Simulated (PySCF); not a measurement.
Here is a job for PySCF.
```python
from pyscf import gto, scf

mol = gto.Mole()
mol.atom = '''
    C     1.476361    0.466901    0.436562
    O     0.679123    0.162342   -0.623213
    C    -0.432809   -0.654260   -0.344227
    C    -1.535893    0.105149    0.390271
    H     2.335845    1.048988    0.169802
    H     1.504872   -0.204834    1.278488
    H    -0.120268   -1.523880    0.251816
    H    -0.793488   -1.000427   -1.316698
    H    -1.861638    0.954622   -0.204428
    H    -1.161662    0.471863    1.343366
    H    -2.382598   -0.551801    0.567726
'''
mol.basis = '6-31g*'
mol.charge = 0
mol.spin = 1
mol.verbose = 4
mol.build()

mf = scf.UHF(mol)
mf = mf.density_fit(auxbasis='def2-universal-jkfit')
mf.kernel()
```

Q: What does this run give for the Mulliken (on the basis functions themselves) charges in atom order, <S^2>, total energy, HOMO energy?

A: 
The Mulliken (on the basis functions themselves) charges in atom order comes out as C1 -0.07, O2 -0.60, C3 0.02, C4 -0.51, H5 0.18, H6 0.15, H7 0.15, H8 0.18, H9 0.18, H10 0.17, H11 0.16, the <S^2> is 0.760 and the total energy is -192.473981 Ha. The HOMO energy is -8.83 eV.

These values belong to the state on which the SCF converged, which isn't shown to be the lowest.
